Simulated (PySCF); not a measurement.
Cartesian coordinates in Å; atom numbers follow the order of the lines, from 1:
```xyz
17

C    -0.7153    2.6264   -0.5354
C    -0.8911    1.3133   -0.4260
C     0.1670    0.4029   -0.0007
N     1.3341    0.9821    0.2731
C     2.3938    0.3354    0.6643
P     2.5761   -1.3828    0.9253
C     0.9537   -1.8393    0.5049
C    -0.0565   -0.9867    0.1044
C    -1.4013   -1.5711   -0.2174
H     0.2373    3.0720   -0.3074
H    -1.5094    3.2806   -0.8520
H    -1.8503    0.8756   -0.6568
H     3.2623    0.9632    0.8453
H     0.7262   -2.8988    0.5671
H    -2.1685   -1.1507    0.4317
H    -1.6746   -1.3603   -1.2507
H    -1.3904   -2.6500   -0.0798
```

Fast rotation and ring inversion assumed for equivalent nuclei, relativity neglected, single conformer, gas phase. GFN2-xTB structure; shieldings: GIAO PBE0/pcSseg-1; PySCF 2.14.0 with density-fitted response routines.

δ = σ(ref) − σ, references computed at the same level: ¹³C (186.93 ppm) and ¹H (31.72 ppm) against TMS; ¹⁵N (267.73 ppm) vs NH3; H3PO4 for ³¹P (318.38 ppm).

```csv
atoms,nucleus,count,Hirshfeld charge,δ (ppm)
P6,³¹P,1,0.08,209.6
C9,¹³C,1,-0.11,26.5
C2,¹³C,1,-0.06,139.3
H14,¹H,1,0.05,?
C5,¹³C,1,-0.04,187.2
H15/H16/H17,¹H,3,0.05,2.61
C8,¹³C,1,0.01,134.5
C7,¹³C,1,-0.10,176.7
H11,¹H,1,0.05,6.16
N4,¹⁵N,1,-0.13,?
C1,¹³C,1,-0.08,132.9
H12,¹H,1,0.04,7.22
H10,¹H,1,0.04,?
H13,¹H,1,0.04,?
C3,¹³C,1,0.06,?
```

Estimate the values marked ?.

Answers


- C3: 154.9 ppm, substituted aromatic carbon next to a ring nitrogen
- H13: 10.50 ppm, hydrogen on an aromatic CH next to a ring nitrogen; ring current plus the neighbouring ring nitrogen
- H14: 9.43 ppm, hydrogen on an aromatic CH; ring-current deshielding
- H10: 7.78 ppm, hydrogen on a terminal =CH2 carbon; a vinylic proton, deshielded by the sp2 carbon and the C=C anisotropy
- N4: 360.8 ppm, pyridine-type ring nitrogen

Shifts are as computed. Against solution values, carbons near 30 ppm lie about +3 ppm off and those near 130 ppm about +5 ppm. Of 1211 compounds with measured shifts, 218 miss one by over three times the rms of a fit or turn the order of signals round; such compounds aren't used in these exercises. Experimental scales use liquid or dissolved standards, which lie at an offset from isolated NH3 (liquid NH3: subtract about 20 ppm) and H3PO4. Unscaled 15N shifts of sp2 nitrogen come out 20 to 40 ppm too high even then.

The PBE0/pcSseg-1 NMR shielding run behind this (17 atoms in its input) took 1.9 min on one thread (processor not recorded).
